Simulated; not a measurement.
# Worked example: C2ClF3 + GaHCl2 → C2HF3 + GaCl3

Species: C2ClF3 (chlorotrifluoroethylene) `FC(F)=C(F)Cl`, singlet; GaHCl2 `[Cl][GaH][Cl]`, singlet; C2HF3 (trifluoroethylene) `FC=C(F)F`, singlet; GaCl3 (gallium trichloride (monomer)) `[Cl][Ga]([Cl])[Cl]`, singlet. The partners trade Cl for H: C–Cl and Ga–H bonds give way to C–H and Ga–Cl.

Shapes, held fixed at every level: PBE0-D4/def2-TZVP. Programs: an electronic-structure code. The zero-point and thermal change to 298 K, harmonic and unscaled (PBE0-D4/def2-TZVP), is +10.4 kJ/mol.

At CCSD(T)/def2-TZVPP; 1 Eh = 2625.50 kJ/mol:

```
species   energy (Eh)
 C2ClF3   -834.959179
 GaHCl2  -2843.625904
  C2HF3   -375.838148
  GaCl3  -3302.816581
```

Problem. Work out ΔH(298 K) of the reaction at this level.

Solution. 
1. Products less reactants: (-375.838148) + (-3302.816581) − [(-834.959179) + (-2843.625904)] = -0.069646 Eh = -182.9 kJ/mol.
2. With the thermal change: -182.9 + (+10.4) = -172.5 kJ/mol.

Other levels give -179.6 (MP2/def2-SVP) to -139.9 kJ/mol (SPW92/def2-TZVPP). No measured value is set beside it here. Relativity is left out for Ga. Outer-core shells of Ga are correlated, in sets that cover them unevenly.

Cost: 32 timed runs behind this (inputs of 4 to 6 atoms) took 0.7 s to 2.3 min of wall time each (median 3.8 s), on 1 to 4 threads of Arm Neoverse V1 or Intel Xeon at 2.3 GHz (where recorded). Some hosts were shared, and the program was a development build.
